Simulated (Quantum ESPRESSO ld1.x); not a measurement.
Species: Os27+. Configuration: [Kr] 4d10 4f3.

All-electron calculation, Dirac Kohn-Sham, PBEsol, spin-unpolarised, spherical densities, point nucleus; open shells fill j = l - 1/2 first. Program: ld1.x of Quantum ESPRESSO 7.5.

Energy parts (Ry):
| part | energy |
|---|---|
| total | -33880.70 |
| kinetic | 38561.77 |
| electron-nucleus | -81596.38 |
| Hartree | 9754.16 |
| exchange-correlation | -600.25 |

Orbitals (lengths in bohr, moments of r in powers of bohr; r(90%) holds 90 % of the orbital's charge):
orbital  occ.  eigenvalue (Ry)       <r^4>  r(90%)      <r>      <r^2>
1s1/2       2         -5485.85   5.124e-07  0.0323  0.01773  0.0004335
2s1/2       2         -1009.37  0.00007594   0.116  0.07428   0.006589
2p1/2       2         -969.058  0.00004552   0.102  0.06133   0.004689
2p3/2       4         -856.622  0.00006793   0.113  0.06953   0.005885
3s1/2       2         -285.782    0.002748   0.284   0.1930    0.04269
3p1/2       2         -267.854    0.002411   0.275   0.1831    0.03906
3p3/2       4         -243.197    0.003223   0.296   0.1979    0.04544
3d3/2       4         -213.258    0.002160   0.269   0.1729    0.03506
3d5/2       6         -207.926    0.002357   0.275   0.1774    0.03679
4s1/2       2         -107.628     0.05190   0.588   0.4125     0.1917
4p1/2       2         -100.001     0.05366   0.594   0.4125     0.1930
4p3/2       4         -93.3450     0.06813   0.630   0.4390     0.2182
4d3/2       4         -80.8273     0.07124   0.641   0.4362     0.2181
4d5/2       6         -79.4835     0.07607   0.651   0.4440     0.2257
4f5/2       3         -63.9164     0.07144   0.646   0.4258     0.2083
4f7/2       0         -63.5785     0.07334   0.650   0.4291     0.2114

The highest occupied level is 4f5/2 at -869.63 eV. For comparison, the ionisation energy in NIST's Atomic Spectra Database is 920 eV (theoretical). In exact Kohn-Sham theory the highest level is minus the ionisation energy, but local and semilocal functionals leave it too shallow, through self-interaction and a potential that decays too fast; potentials with the right tail come closer.

Beside tabulated values, note that spin-unpolarised runs miss the spin-polarisation part of the exchange energy of open shells.

Time and hardware: the calculation behind this took 0.81 s of wall time on one thread (processor not recorded).
